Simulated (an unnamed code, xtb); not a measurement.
One start relaxed at several levels (xtb for GFN2-xTB, else the unnamed code in def2-TZVP; the unnamed code runs restricted): C2H8GaN (intended: SMILES C[NH][GaH][CH3]), all coordinates scaled by 1.40.

```xyz
12

C     -0.1205    -2.4065     1.9084
N     -0.5548    -1.1672     0.4191
Ga     0.3114     1.1305     0.2530
C     -0.1204     2.5688    -2.1723
H     -0.2141    -3.8693     1.3475
H      1.1938    -2.1614     2.6579
H     -1.2421    -2.3699     3.0217
H     -1.2024    -1.8129    -0.7208
H      2.5216     1.5793     0.9169
H      0.1020     4.0767    -1.8145
H      0.9180     2.0822    -3.2015
H     -1.5924     2.3499    -2.6154
```
Charge 0, spin multiplicity 1.

Bonds are judged by distance (1.2 times the sum of covalent radii, 1.32 for bridging hydrogen, 1.5 where pieces are held stiffly; atoms across a flat four-ring of two O, N, S or halogen bridges, and doubly bridged s-block atoms, are not joined).

```tsv
level	first stationary point	lowering from it (kcal/mol)	final structure	point group	C–Ga bonds (Å)	C–N bonds (Å)	Ga–N bonds (Å)	lowest mode (cm⁻¹)	rough cost (core-s, shared machine)
GFN2-xTB	minimum	0.0	same bonds	C1	2.019	1.460	1.825	53	-
PBE	minimum	0.0	same bonds	Cs	1.975	1.453	1.838	60	600
B3LYP (VWN5)	minimum	0.0	same bonds	Cs	1.978	1.453	1.833	66	900
```
